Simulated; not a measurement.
The numbers below are computed, except where a source is named.
Ionisation of neutral radon, [Rn], to Rn+, [Hg] 6p5, under several functionals. Dirac Kohn-Sham, spin-unpolarised, spherical densities, point nucleus; open shells are shared between the two j in proportion to 2j + 1; a radial shooting solver on a logarithmic mesh with Libxc functionals.

| functional | E(Rn) (hartree) | Exc (hartree) | IE (eV) | -e(HOMO) (eV) | <r> HOMO (bohr) | IE error (eV) |
|---|---|---|---|---|---|---|
| exchange-only LDA | -23599.9487 | -402.8214 | 10.987 | 5.814 | 2.632 | +0.239 |
| RPBE | -23621.9719 | -425.0467 | 11.958 | 6.745 | 2.596 | +1.209 |
| revPBE | -23621.7965 | -424.8707 | 11.957 | 6.740 | 2.593 | +1.209 |
| XLYP | -23623.7084 | -426.7861 | 11.860 | 6.645 | 2.615 | +1.112 |
| exchange-only PBE | -23616.0615 | -419.0679 | 11.045 | 5.904 | 2.645 | +0.297 |
| AM05 | -23609.5534 | -412.5249 | 12.003 | 6.757 | 2.588 | +1.255 |
| exchange-only B88 | -23617.8279 | -420.8582 | 11.046 | 5.889 | 2.633 | +0.297 |
| HCTH/407 | -23634.1447 | -437.6216 | 12.173 | 6.912 | 2.588 | +1.424 |
| LDA (Slater exchange, Perdew-Wang correlation) | -23609.0203 | -411.9837 | 12.209 | 6.954 | 2.595 | +1.461 |

NIST Atomic Spectra Database: 10.749 eV (measured). Closest: exchange-only LDA. The Delta-SCF values span 1.22 eV, the total energies 34.20 hartree. The highest occupied level is 6p3/2. Spin polarisation and multiplet splitting are left out, so open shells lie too high by an amount that depends on their filling. Sharing an open shell by 2j + 1 raises it above the true ground level by a part of the spin-orbit splitting, which enters the differences from NIST.

Beside tabulated values, note that spin-unpolarised runs miss the spin-polarisation part of the exchange energy of open shells.

Time and hardware: 18 timed runs behind this needed 0.24 to 0.27 s of wall time each (median 0.25 s), on one thread (processor not recorded).
